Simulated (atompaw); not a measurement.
## What the settings do to the PAW (atompaw) potential of terbium (Tb)

Base potential:

| Item | Value |
| --- | --- |
| Element | terbium |
| Generator | atompaw 4.2.0.5 |
| Type | PAW |
| Functional | PBEsol |
| Relativity | scalar-relativistic |
| Frozen core | [Xe] 4f8 |
| Valence charge | 3 |
| Reference configuration | 5d1 6s2 6p0 |
| Partial waves | 6s (bound): rc 3.00 bohr; 6s channel at 0.1 Ry: rc 3.00 bohr; 6p (bound, empty): rc 3.00 bohr; 6p channel at 0.35 Ry: rc 3.00 bohr; 5d (bound): rc 3.00 bohr; 5d channel at 0.3 Ry: rc 3.00 bohr |
| Local potential | troulliermartins scheme with l = 3 at 0 Ry, radius 2.85 bohr |
| Core correction | smooth core density matched at 2.50 bohr |
| Augmentation charge | besselshape compensation charge, radius 2.60 bohr; PAW radius 3.00 bohr; waves and projectors: custom rrkj vanderbiltortho |

All-electron outer shells of the reference configuration (PBEsol, scalar-relativistic, ld1.x):

```
shell  level (eV)  outermost node (bohr)  outermost maximum (bohr)
   5p      -27.90                   0.69                      1.33
   4f       -9.00                      –                      0.55
   6s       -4.22                   1.57                      3.32
   5d       -2.44                   0.77                      1.94
   6p       -1.31                   1.89                      4.48
```

Cutoffs, loose and tight: the cutoffs (Ry, on a coarse ladder) from which the occupation-weighted sum of valence levels, in a spherical-Bessel basis at the reference potential, stays within 10 and 1 mRy of its value at 400 Ry. They see the waves, projectors and local potential, not the compensation charge or the core. A dash means not determined.

A true bound ghost makes a file unfit for plane-wave use even where its test errors are small: the radial tests pick states by their node count and pass the ghost by.

```tsv
change	outcome	cutoff, loose	cutoff, tight	bound ghosts
base	generated	8 Ry	10 Ry	s, p
wave 5d (bound): rc 3.00 bohr becomes 5d (bound): rc 2.36 bohr	failed: atompaw: The overlap operator has at least one negative eigenvalue!	–	–	–
local potential troulliermartins scheme with l = 3 at 0 Ry, radius 2.94 bohr	generated	8 Ry	10 Ry	s, p
augmentation besselshape compensation charge, radius 2.60 bohr; PAW radius 3.00 bohr; waves and projectors: custom rrkj gramschmidtortho	generated	8 Ry	10 Ry	s, p
augmentation besselshape compensation charge, radius 2.60 bohr; PAW radius 3.00 bohr; waves and projectors: modrrkj vanderbiltortho	failed: atompaw: The overlap operator has at least one negative eigenvalue!	–	–	–
augmentation sinc compensation charge, radius 2.60 bohr; PAW radius 3.00 bohr; waves and projectors: custom rrkj vanderbiltortho	generated	8 Ry	10 Ry	s, p
non-relativistic	generated	8 Ry	10 Ry	s, p
core [Kr] 4d10 5s2, valence charge 17; reference 4f8 5p6 5d0 6s0 6p0; waves now 6s (bound): rc 3.00 bohr; 6s channel at 1.35 Ry: rc 3.00 bohr; 5p (bound): rc 2.50 bohr; 6p (bound): rc 2.30 bohr; 5d (bound): rc 3.00 bohr; 5d channel at 2.3 Ry: rc 3.00 bohr; 4f (bound): rc 1.15 bohr; 4f channel at -2.15 Ry: rc 1.15 bohr; local potential troulliermartins scheme with l = 4 at 0 Ry, radius 2.25 bohr; core correction smooth core density matched at 2.85 bohr; augmentation besselshape compensation charge, radius 2.25 bohr; PAW radius 3.00 bohr; waves and projectors: custom rrkj vanderbiltortho	generated	160 Ry	230 Ry	s
all radii scaled by about 0.73 (s 2.20, p 2.20, d 2.20 bohr); local potential troulliermartins scheme with l = 3 at 0 Ry, radius 2.08 bohr; augmentation besselshape compensation charge, radius 1.90 bohr; PAW radius 2.20 bohr; waves and projectors: custom rrkj vanderbiltortho; core correction smooth core density matched at 1.84 bohr	failed: atompaw: The overlap operator has at least one negative eigenvalue!	–	–	–
```

Time and hardware: 9 timed runs behind this (3 unconverged or failed) lasted 1.3 to 24 s of wall time each (median 16 s), on one thread (processor not recorded).
